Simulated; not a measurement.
Reaction (atomization): `C/N=C\[SiH3]` → 2 C• + 7 H• + N• + Si•

Isolated molecules relaxed with PBE0-D4/def2-TZVP; ΔE leaves out vibrations. CBS: MP2 limit from def2 TZ/QZ plus the TZ coupled-cluster correction, frozen cores. This one scheme is used for every species, atoms too. Functionals use def2-TZVPP. Open shells (•) are unrestricted, without spin–orbit coupling. Spin–orbit coupling would lower the free atoms: a little for C, Si.

Q: What is ΔE at CCSD(T)/CBS? (Estimate.)

A: The calculation gave: +3914.3 kJ/mol.

Q: What do these levels give: PBE-D4, ωB97M-V, PBE-QIDH, revPBE, LC-ωPBE, HF/def2-SVP, CCSD/def2-SVP, HF/def2-TZVPP, SCS-MP2/def2-TZVPP, CCSD(T)/def2-TZVPP, HF/def2-QZVPP, MP2/def2-QZVPP? (Best estimate.)

A: The calculation gave: PBE-D4 3988.2, ωB97M-V 3929.9, PBE-QIDH 3877.4, revPBE 3842.0, LC-ωPBE 3891.7, HF/def2-SVP 2846.5, CCSD/def2-SVP 3663.6, HF/def2-TZVPP 2828.0, SCS-MP2/def2-TZVPP 3854.9, CCSD(T)/def2-TZVPP 3813.1, HF/def2-QZVPP 2834.2, MP2/def2-QZVPP 3894.8 kJ/mol.

Largest T1 diagnostic among the species: 0.012.

At CCSD(T), def2-SVP lies −208.9 kJ/mol from the extrapolated value and def2-TZVPP −101.2 kJ/mol: correlation converges slowly with the basis, and small sets miss more of it in the bonded molecule than in its fragments. In def2-TZVPP, CCSD(T) changes the Hartree–Fock value by +985.1 kJ/mol (the triples alone add +56.1 kJ/mol) and MP2 changes it by +1006.5 kJ/mol; breaking electron pairs costs correlation energy, which Hartree–Fock lacks. From PBE to PBE0 (25 % exact exchange), in def2-TZVPP and without D4, ΔE moves by −65.3 kJ/mol: exact exchange takes away binding that semilocal exchange gives to molecules.

For atomizations the MP2-based limit and the directly extrapolated one differ by several kJ/mol either way, and by 10 to 25 for some Ge, Se and Sn compounds, so smaller differences from it don't rank the levels.

Wall-clock times of runs on species here (11 atoms): PBE-D4/def2-TZVPP single point, 3.6 s; PBE0-D4/def2-TZVPP single point, 3.8 s; B97M-V/def2-TZVPP single point, 15 s; wB97M-V/def2-TZVPP single point, 17 s; MP2/def2-QZVPP single point, 33 s; CCSD(T)/def2-TZVPP single point, 8.3 min. They ran on 2 threads of Arm Neoverse V1. The hosts were shared, and the program was a development build.
